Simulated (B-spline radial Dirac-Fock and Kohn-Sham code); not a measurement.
Run log: Am⁴⁺

ΔSCF core binding energies without Breit or QED terms, calculated with a radial atomic solver. Keys: rel is the Hamiltonian (dirac, or spin-free x2c and nr, where L3 and M5 stand for the whole 2p and 3d shells), method is hf or an exchange,correlation pair (spin-unpolarised, also for the hole states), nuc the nuclear model, radius_factor scales its radius, rmax is the box in bohr, h the logarithmic mesh step, order the B-spline order, points the quadrature points per cell, c_factor scales the speed of light, and damp, ndamp, maxit and tol steer the iteration. The run stops when the commutator error falls below 10·tol·max(1, Z/10), or the numerical noise floor, and the energy has settled to about 1e-8 Ha; the virial ratio is −V/T.

Input (task.json):

```json
{"items": [{"Z": 95, "q": 4, "cfg": [[1, 0, 2], [2, 0, 2], [2, 1, 6], [3, 0, 2], [3, 1, 6], [3, 2, 10], [4, 0, 2], [4, 1, 6], [4, 2, 10], [4, 3, 14], [5, 0, 2], [5, 1, 6], [5, 2, 10], [5, 3, 5], [6, 0, 2], [6, 1, 6]], "A": 243, "rrms": 5.9048, "do": "settings", "holes": ["K", "L3", "M5"],
  "settings": [{"rel": "dirac", "method": "b88,", "nuc": "fermi", "radius_factor": 1.0, "rmax": 45.0, "h": 0.3, "order": 7, "points": 10, "c_factor": 0.8, "maxit": 60, "damp": 0.5, "ndamp": 3, "tol": 1e-08}]}]}
```

Command: `python xray2_run.py task.json out`

Ground-state iterations:

```
iter   energy (Ha)        error
   1   -33178.98872935  8.02e+00
   2   -33195.15887806  6.56e-01
   3   -33198.59098892  2.60e-01
   4   -33198.96782702  1.06e-01
   5   -33198.99429203  2.93e-02
   6   -33199.00192139  6.90e-03
   7   -33199.00255475  3.09e-03
   8   -33199.00275169  1.49e-04
   9   -33199.00275209  1.45e-05
  10   -33199.00275209  3.64e-07
```

The ground state converged in 10 iterations, with total energy -33199.00275 Ha, virial ratio 1.63119 and highest orbital energy -37.64 eV. ΔSCF binding energies: K (1s) 143516.3 eV, L3 (2p3/2) 18599.7 eV, M5 (3d5/2) 3831.0 eV.
